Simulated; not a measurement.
`FC(F)[O][ZnH]` + CH₃NH₂ → `C[NH][ZnH]` + `OC(F)F` at 600 K and 1 bar (ligand exchange at a Zn–O bond).

Gas-phase electronic energies from the program, PBE0-D4/def2-TZVP geometries. CCSD(T)/CBS is the MP2 limit (def2-TZVPP, def2-QZVPP) plus CCSD(T) − MP2 in def2-TZVPP, frozen cores. Scalar relativity is left out up to krypton. Each species was taken in one conformer, which may not be the lowest.

```csv
species,CCSD(T)/CBS energy (Eh),H − E (kJ/mol),S (J/(mol·K))
`FC(F)[O][ZnH]`,-2092.41029,135.7,412.7
CH₃NH₂,-95.75281,199.3,283.8
`C[NH][ZnH]`,-1874.12279,200.5,368.9
`OC(F)F`,-314.01610,133.8,325.1
```

H − E and S are ideal-gas, rigid-rotor, harmonic terms from PBE0-D4/def2-TZVP, for one conformer and one mirror image of each species. 1 Eh = 2625.50 kJ/mol, R = 8.31446 J/(mol·K).

Task: By hand: ΔE, ΔH, ΔS and ΔG.

Result: ΔE = (-1874.12279) + (-314.01610) − (-2092.41029) − (-95.75281) = 0.02421 Eh = 63.6 kJ/mol. Δ(H − E) = 200.5 + 133.8 − 135.7 − 199.3 = -0.7, so ΔH = 62.9 kJ/mol. ΔS = 368.9 + 325.1 − 412.7 − 283.8 = -2.5 J/(mol·K). ΔG = 62.9 − 600 × (-2.5)/1000 = 64.4 kJ/mol.

Task: By hand: the equilibrium constant, and the temperature at which ΔG would vanish if ΔH and ΔS stayed fixed.

Result: log₁₀ K = −ΔG/(RT ln 10) = -5.6. ΔH and −TΔS have one sign here, so there is no such temperature.

The number of gas molecules stays the same, so ΔS is small and ΔH decides. A doubt of 5 kJ/mol in ΔE shifts log₁₀ K by 0.4 here. Other conformers and mirror images would add mixing entropy, several J/(mol·K) or more a flexible species. Modes under 60 cm⁻¹, often nearly free rotors, make the harmonic entropy too high. These are equilibria of isolated gas molecules and say nothing of rates. Largest T1 diagnostic: 0.015 (customary marks: 0.02 for closed shells, 0.045 for open ones).

ΔS is within the doubt of such terms, so its sign, and with it that verdict, could turn.

Wall-clock times of runs on species here (6 to 8 atoms): PBE0-D4/def2-TZVPP single point (4 runs), 1.1 to 4.7 s each on 2 to 4 threads; MP2/def2-QZVPP single point (2 runs), 4.9 to 7.5 s each on 2 threads; CCSD(T)/def2-TZVPP single point (2 runs), 7 to 18 s each on 2 threads; PBE0-D4/def2-TZVP relaxation (4 runs), 4.4 to 49 s each on 2 to 4 threads; PBE0-D4/def2-TZVP vibrational analysis (4 runs), 25 s to 2.5 min each on 2 to 4 threads. They ran on Arm Neoverse N1 or Intel Xeon Platinum 8581C (where recorded). Some hosts were shared, and the program was a development build.
